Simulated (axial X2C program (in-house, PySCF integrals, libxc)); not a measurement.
Spin–orbit effects along a row: molecules with F, HF

Calculated with an in-house relativistic program for diatomic molecules, spin-free (one-electron X2C) or two-component (2c: spin–orbit coupling with atomic mean-field Coulomb and Gaunt terms, which also bring small scalar terms), in Dyall basis sets with cores contracted in-house; open shells are unrestricted.

Basis sets: F dyall-av3z, F dyall-v3z, Mc dyall-cv3z, Nh dyall-cv3z, Rg dyall-cv3z, Sg dyall-v3z, Ts dyall-cv3z.

```csv
molecule,spin-free state,Re (Å),ωe (cm⁻¹),De (eV),2c state,Re 2c (Å),ωe 2c (cm⁻¹),De 2c (eV)
SgF,"M_S = 3/2, Λ = 1",1.910,654.6,3.22,Ω = 1/2,1.917,617.7,n/a
RgF,"M_S = 0, Λ = 0",1.862,776.7,0.30,Ω = 0,1.880,711.0,0.35
NhF,"M_S = 0, Λ = 0",2.248,407.0,2.86,Ω = 0,2.180,429.1,0.63
McF,"M_S = 1, Λ = 0",2.139,518.8,1.63,Ω = 0,2.331,374.8,2.24
TsF,"M_S = 0, Λ = 0",2.080,596.9,0.82,Ω = 0,2.222,472.8,1.30
```

Each entry is the lowest single determinant of a limited PBE0 search at one distance. De goes to single-determinant-based atoms at the same level (for ions the charge split of lowest energy) and is withheld (n/a) where an atom does not fit its ground term or J level. Main or longest-lived isotopes. One determinant is a doubtful description, or other states lie close, for SgF, McF; these need not be ground states, and all values refer to the states named. With several unpaired electrons the Ω given is that of one determinant, not necessarily of the lowest component. The lowest determinant changes configuration between the Hamiltonians for SgF, so two states are compared there.

Run times: 10 timed runs behind this (inputs of 2 atoms) needed 3.5 to 32 s of wall time each (median 6.7 s), on one thread of Arm Neoverse N1 or Intel Xeon at 2.3 GHz. The hosts were shared, so the times are rough.
